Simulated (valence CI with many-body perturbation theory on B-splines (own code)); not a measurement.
The numbers below are computed, except where a source is named.
## Fm¹⁷⁺: input, log and results

Level of theory: valence CI with perturbative core correlation (CI+MBPT): five valence electrons over a frozen Dirac-Fock core [Xe] 4f14 5d10, radial functions for each j: 7 s, 7 p, 7 d, 7 f, 4 g, 2 h, with the one-electron correlation potential Σ1 (screened to all orders), the two-electron term Σ2, the three-electron term Σ3, Breit, model QED; selected single and double excitations, second order for the rest, scaled by the run's own slope (own B-spline code, finite nucleus).

Command, and the settings that its task file holds:

```sh
python run_cv.py task.json out
```

```
atom Fm  Z=100  mass_number=257  rms_radius_fm=5.8852
core [Xe] 4f14 5d10
valence 5f3 6s2
avg = 1
basis = M
breit = 1
cap = 40000
capref = 1200
cscale = 1
de = 0.0
dress = 0
eps = 2e-08
extrap = 1
h = 0.27
hh = 1
l2 = 3
lcore = 6
maxit = 60
n2 = 5
natural = 1
nlev = 45
nno = [4, 4, 4, 5, 3, 2]
nroot = 26
nsp = [3, 3, 3, 2, 1, 0]
pt2 = 1
qed = 1
rpa = 1
s1 = 1
s2 = 1
s3 = 1
screen = 1
tol = 2e-05
whole = 1
```

(1) Roughly how long does this run take on one core of Intel(R) Xeon(R) Processor @ 2.30GHz, and how much memory?

Log. The first blocks belong to the next ion, which gives the ionisation energy. Fields: 2J, parity (1 odd), roots, reference size, generating configurations, candidates as configurations/state functions, variational space P, stored matrix elements, Davidson steps; e2 is the range of second-order energies in hartree. The first line gives the box (bohr), its intervals, the orbitals and the steps of their self-consistent field. Window is the range of levels sought, series limit the energy at which the first omitted orbital would enter, core excitation an estimate of the first excitation out of the core, left out the lowest levels not solved, and shifts from estimates the range by which levels moved from their first estimate, all in cm⁻¹.

```
rmax 10.5 intervals 61 orbitals 61 references ['5f3 6s2', '5f2 6s2 6p', '5f4 6s', '5f 6s2 6p2', '5f3 6s 6p'] scf 6 t 1.8
2J=8 par=0 roots 2 ref 25 generators 4 cand 6694/54611 P 821/3995 nnz 2.9e+06 it 5
2J=8 par=0 roots 2 ref 25 generators 26 cand 26611/286345 P 3079/18754 nnz 4e+07 it 6
   second order: generators 51 cand 43163/490417 e2 -0.00017 -0.00011
2J=4 par=0 roots 2 ref 25 generators 4 cand 6811/44909 P 935/3993 nnz 2.7e+06 it 5
2J=4 par=0 roots 2 ref 25 generators 31 cand 31989/283792 P 3570/18728 nnz 3.5e+07 it 6
   second order: generators 53 cand 41177/375113 e2 -0.00017 -0.00010
2J=10 par=0 roots 2 ref 16 generators 2 cand 4696/42462 P 816/3995 nnz 2.6e+06 it 5
2J=10 par=0 roots 2 ref 16 generators 30 cand 34553/324884 P 3271/19531 nnz 4.1e+07 it 6
   second order: generators 53 cand 49772/527892 e2 -0.00014 -0.00014
reference levels 824, estimated 64, window 79037 1/cm; series limit 1597371, core excitation 1125623
2J=9 par=1 roots 10 ref 23 generators 17 cand 27898/619784 P 1034/7986 nnz 7.8e+06 it 9
2J=9 par=1 roots 10 ref 23 generators 69 cand 75198/2629481 P 3421/36997 nnz 1.2e+08 it 9
   second order: generators 136 cand 133625/5182798 e2 -0.00288 -0.00161
2J=3 par=1 roots 8 ref 22 generators 19 cand 31969/523918 P 1192/7993 nnz 7.3e+06 it 11
2J=3 par=1 roots 8 ref 22 generators 67 cand 81172/1891193 P 4281/38306 nnz 1.2e+08 it 9
   second order: generators 124 cand 130551/3339898 e2 -0.00179 -0.00087
2J=11 par=1 roots 7 ref 16 generators 10 cand 19250/408142 P 990/7980 nnz 8.3e+06 it 7
2J=11 par=1 roots 7 ref 16 generators 46 cand 64940/2230641 P 3132/35547 nnz 1.3e+08 it 9
   second order: generators 90 cand 109159/4141353 e2 -0.00234 -0.00183
2J=5 par=1 roots 9 ref 27 generators 16 cand 29045/574311 P 1179/7981 nnz 7.3e+06 it 8
2J=5 par=1 roots 9 ref 27 generators 69 cand 83499/2371245 P 4009/38182 nnz 1.2e+08 it 10
   second order: generators 123 cand 131622/4171613 e2 -0.00265 -0.00139
2J=13 par=1 roots 5 ref 8 generators 8 cand 14696/289077 P 1179/7980 nnz 8.2e+06 it 8
2J=13 par=1 roots 5 ref 8 generators 38 cand 57789/1735561 P 3479/35777 nnz 1.3e+08 it 8
   second order: generators 77 cand 102113/3467607 e2 -0.00141 -0.00126
2J=7 par=1 roots 8 ref 27 generators 19 cand 29723/692401 P 986/7980 nnz 8e+06 it 11
2J=7 par=1 roots 8 ref 27 generators 70 cand 84139/2915111 P 3340/36301 nnz 1.2e+08 it 9
   second order: generators 122 cand 132782/4773698 e2 -0.00274 -0.00223
2J=15 par=1 roots 3 ref 5 generators 6 cand 9291/143694 P 1073/7983 nnz 9.4e+06 it 5
2J=15 par=1 roots 3 ref 5 generators 18 cand 33213/954103 P 2950/32977 nnz 1.3e+08 it 8
   second order: generators 58 cand 77898/2583111 e2 -0.00066 -0.00057
2J=1 par=1 roots 4 ref 11 generators 11 cand 22023/203170 P 1830/7995 nnz 6.7e+06 it 5
2J=1 par=1 roots 4 ref 11 generators 46 cand 67551/800000 P 6597/39994 nnz 1.1e+08 it 7
   second order: generators 93 cand 109645/1481364 e2 -0.00037 -0.00034
2J=17 par=1 roots 1 ref 1 generators 3 cand 8357/124651 P 1023/7996 nnz 1.2e+07 it 5
2J=17 par=1 roots 1 ref 1 generators 12 cand 31728/742859 P 2308/24819 nnz 9.1e+07 it 5
   second order: generators 27 cand 56881/1521545 e2 -0.00034 -0.00034
left out: unestimated 142317, estimated 94950, shifts from estimates -38 to 76
operators 7.4
```

The Davidson iterations converged.

No measured spectrum was set against this ion. As an estimate, terms of the open shell hold to a few per cent of their energy, and close levels can change places; configurations with another count of f electrons can be misplaced by thousands of cm⁻¹. Core correlation moves these levels by up to 12000 cm⁻¹, and in measured spectra 5 to 20 % of such shifts remained as error; rates that hang on mixing are uncertain with them. Among the levels kept, up to 600 cm⁻¹ of a level comes from second order outside the variational space, and about a tenth of that is noise between levels of different J, which matters for small intervals. Only levels of the ground parity were solved; by the run's estimate the other parity begins above the list, which can be wrong where configurations are misplaced.

```
Valence energy                            : -72.81447 hartree
Ionisation energy                         : 336.95 eV (NIST: 351 ± 17 eV (theoretical))
Reference configurations for the orbitals : 5f3 6s2, 5f2 6s2 6p, 5f4 6s, 5f 6s2 6p2, 5f3 6s 6p
Radial orbitals                           : 61
Box radius                                : 10.47 bohr
Largest variational space                 : 39994
Lowest levels                             : (5f5/2^3 6s^2) J=9/2 0.0, (5f5/2^3 6s^2) J=3/2 13542, (5f5/2^2 5f7/2 6s^2) J=11/2 [a] 19944, (5f5/2^2 6s^2 6p1/2) J=9/2 20852, (5f5/2^3 6s^2) J=5/2 23980, (5f5/2^2 5f7/2 6s^2) J=9/2 30313, (5f5/2^2 5f7/2 6s^2) J=5/2 [a] 32727, (5f5/2^2 5f7/2 6s^2) J=13/2 33110, (5f5/2^2 5f7/2 6s^2) J=3/2 [a] 33416, (5f5/2^2 6s^2 6p1/2) J=7/2 34699, (5f5/2^2 5f7/2 6s^2) J=7/2 [a] 36423, (5f5/2^2 6s^2 6p1/2) J=5/2 39041, (5f5/2^2 6s^2 6p1/2) J=3/2 42918, (5f5/2^2 5f7/2 6s^2) J=15/2 43318 cm⁻¹
```

Levels are named by their leading jj configuration (3d3/2^4 stands for four electrons in 3d with j = 3/2), which in mixed levels can hold well under half, so a name can repeat and another be missing. Letters in brackets count levels of one name in rising energy.

## Answers

(1) 13 min on 1 thread of Intel(R) Xeon(R) Processor @ 2.30GHz, on a shared host, peak memory 1.4 GiB.
